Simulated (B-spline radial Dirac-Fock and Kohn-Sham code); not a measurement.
# Auger decay of the 4s hole in Fm³⁺

System: the Fm³⁺ ion, [Rn] 5f11.

Level of theory: independent-particle rates on relativistic LDA orbitals of the hole state (multipoles up to L = 3, Coulomb Auger matrix elements, transition energies from Dirac-Fock); a B-spline atomic structure program. Kinetic energies are configuration averages from the vacuum level; the two-hole energies are estimated from single-hole states.

```csv
transition,kinetic energy (eV),width (meV),share (%)
N1-N3O1,52.73,777,6.2
N1-N3O2,136.7,976,7.8
N1-N2O6,139.2,873,7.0
N1-N2O7,141.5,953,7.6
N1-N3O3,235.0,711,5.7
N1-N3O4,360.1,586,4.7
N1-N3O5,375.2,725,5.8
N1-N5O1,432.0,474,3.8
N1-N6O1,–,412,3.3
N1-N7O1,–,531,4.2
```

A dash stands for an energy that rests on an unreliable hole state.

Coster-Kronig rates are the weakest part of this model and often come out 1.5 to 2.5 times too large. The listed channels hold 56 % of the non-radiative rate. Summed by principal shells, of 12.5 eV in all: NNO 75.0 %, NNP 11.1 %, NNN 9.1 %, NOO 4.1 %, NOP 0.7 %.

Values without a named source are computed, but for edge energies of neutral atoms, which are taken from tables.
